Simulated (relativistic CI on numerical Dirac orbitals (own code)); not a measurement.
## Sensitivity of the levels of Ts⁷⁰⁺ to α and to the nuclear radius

These numbers are calculated, not measured: Dirac-Coulomb-Breit CI, orbitals from a KLI potential per configuration, derivatives by finite differences, unscaled Slater integrals, QED left out (own radial code, finite nucleus).

Configuration list (outside the closed core [Ar] 3d10): 4s2.4p6.4d10.4f, 4s2.4p6.4d9.4f2, 4s2.4p6.4d10.5s, 4s2.4p5.4d10.4f2, 4s2.4p6.4d10.5p, 4s2.4p6.4d9.4f.5s, 4s.4p6.4d10.4f2, 4s2.4p6.4d9.5s2. Levels of other configurations are missing.

With x = (α/α₀)² − 1 an excitation energy changes as ω = ω₀ + qx; K = 2q/ω₀ is the relative enhancement. Terms are leading LS components, so labels can repeat. The field-shift factor is F = δν/δ⟨r²⟩ for the transition from the lowest level.

Lowest level 4s2.4p6.4d10.4f 2F°_5/2.

| Level | ω₀ (cm⁻¹) | q (cm⁻¹) | K | F (GHz/fm²) |
| --- | --- | --- | --- | --- |
| 4s2.4p6.4d10.4f 2F°_7/2 | 474493 | 436800 | 1.84 | 238 |
| 4s2.4p6.4d9.4f2 4G_5/2 | 3307780 | 25960 | 0.0157 | 905 |
| 4s2.4p6.4d9.4f2 4F_3/2 | 3316189 | 36980 | 0.0223 | 907 |
| 4s2.4p6.4d9.4f2 4G_7/2 | 3349430 | 28060 | 0.0168 | 910 |
| 4s2.4p6.4d9.4f2 2K_13/2 | 3361545 | 10920 | 0.0065 | 907 |
| 4s2.4p6.4d9.4f2 4H_9/2 | 3387813 | 18790 | 0.0111 | 909 |
| 4s2.4p6.4d9.4f2 2I_11/2 | 3406231 | 14910 | 0.00875 | 912 |
| 4s2.4p6.4d9.4f2 2D_5/2 | 3409407 | 30130 | 0.0177 | 918 |
| 4s2.4p6.4d9.4f2 4G_7/2 | 3450449 | 22840 | 0.0132 | 919 |
| 4s2.4p6.4d9.4f2 4D_3/2 | 3453631 | 34940 | 0.0202 | 922 |
| 4s2.4p6.4d9.4f2 4P_1/2 | 3483215 | 35890 | 0.0206 | 915 |
| 4s2.4p6.4d9.4f2 2H_9/2 | 3486194 | 21160 | 0.0121 | 922 |
| 4s2.4p6.4d9.4f2 2D_5/2 | 3623575 | 40290 | 0.0222 | 938 |
| 4s2.4p6.4d9.4f2 4F_7/2 | 3765587 | 459300 | 0.244 | 1140 |
| 4s2.4p6.4d9.4f2 4K_15/2 | 3797670 | 444800 | 0.234 | 1140 |
| 4s2.4p6.4d9.4f2 4G_9/2 | 3805945 | 462300 | 0.243 | 1150 |
| 4s2.4p6.4d9.4f2 4F_5/2 | 3811777 | 463100 | 0.243 | 1140 |
| 4s2.4p6.4d9.4f2 4H_11/2 | 3827294 | 452800 | 0.237 | 1140 |
| 4s2.4p6.4d9.4f2 2G_7/2 | 3837170 | 459800 | 0.24 | 1150 |
| 4s2.4p6.4d9.4f2 4H_13/2 | 3840671 | 448400 | 0.234 | 1140 |
| 4s2.4p6.4d9.4f2 2H_9/2 | 3862671 | 453200 | 0.235 | 1150 |
| 4s2.4p6.4d9.4f2 2L_17/2 | 3865896 | 441500 | 0.228 | 1150 |
| 4s2.4p6.4d9.4f2 4D_5/2 | 3870752 | 462600 | 0.239 | 1150 |

At this charge energies of transitions that change n are usually good to better than 1 %, and those within a shell (Δn = 0) to a few per cent.
